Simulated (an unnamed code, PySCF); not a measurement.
HIPb, singlet, geometry from GFN2-xTB (such geometries of metal compounds can be far from the true shape) (core potentials on I, Pb), with bond 2-1 at 1.8 times its length. Base run: CASSCF(2,3)/def2-SVP (PySCF).

PySCF was given this input:
```python
from pyscf import gto, scf, mcscf
import numpy

mol = gto.Mole()
mol.atom = '''
    Pb   -0.62315407   -0.47582053    0.71382047
    H    -2.79164643   -1.65260666   -1.51704386
    I     0.99861332    0.75748818   -1.09448546
'''
mol.basis = 'def2-svp'
mol.ecp = {'I': 'def2-svp', 'Pb': 'def2-svp'}
mol.verbose = 4
mol.build()

mf = scf.RHF(mol)
mf.kernel()
mc = mcscf.CASSCF(mf, 3, 2)
mc.fix_spin_(ss=0.0)
mc.kernel()
occ = numpy.linalg.eigvalsh(mc.fcisolver.make_rdm1(mc.ci, mc.ncas, mc.nelecas))[::-1]
ss = mc.fcisolver.spin_square(mc.ci, mc.ncas, mc.nelecas)[0]
print('natural occupations', occ.round(4), ' <S^2>', round(ss, 4))
```

Programs used: unnamed code, PySCF; a row that names a program was run with it.

Each row names what was changed in the base input (with any setting that the change needs).

```tsv
change	ΔE vs base (mEh)	natural occupations	<S^2> of the state	outcome
base	0.000	1.58 0.42 0.00	0.00	converged
state_average = 2 states	0.988	-	-	converged
start = MP2 natural orbitals	-0.177	1.58 0.41 0.00	0.00	converged
orbitals = fixed (CASCI); correction = SC-NEVPT2	-211.3	1.72 0.28 0.00	0.00	converged
fix_spin_ = off	0.000	1.58 0.42 0.00	0.00	converged
active space = 10 electrons, 9 orbitals	-38.996	2.00 1.99 1.98 1.97 1.59 0.41 0.03 0.02 0.01	0.00	converged
active space = 8 electrons, 8 orbitals	(withheld)	(withheld)	0.00	converged
active space = 6 electrons, 5 orbitals	-	-	-	not converged
code = unnamed; correction = SC-NEVPT2, all electrons	(withheld)	-	-	converged
code = unnamed	-0.174	-	-	converged
correction = SC-NEVPT2	(withheld)	1.58 0.42 0.00	0.00	converged
```

Problem. Complete the blanks.

Solution. 
- active space = 8 electrons, 8 orbitals, ΔE vs base (mEh): -37.046
- active space = 8 electrons, 8 orbitals, natural occupations: 1.99 1.99 1.97 1.58 0.42 0.02 0.02 0.01
- code = unnamed; correction = SC-NEVPT2, all electrons, ΔE vs base (mEh): -215.4
- correction = SC-NEVPT2, ΔE vs base (mEh): -216.9

Active orbitals are taken around the Fermi level unless the row says otherwise; CASSCF can end in different local minima, and two programs can end on different orbitals. State-averaged rows give the lowest state.
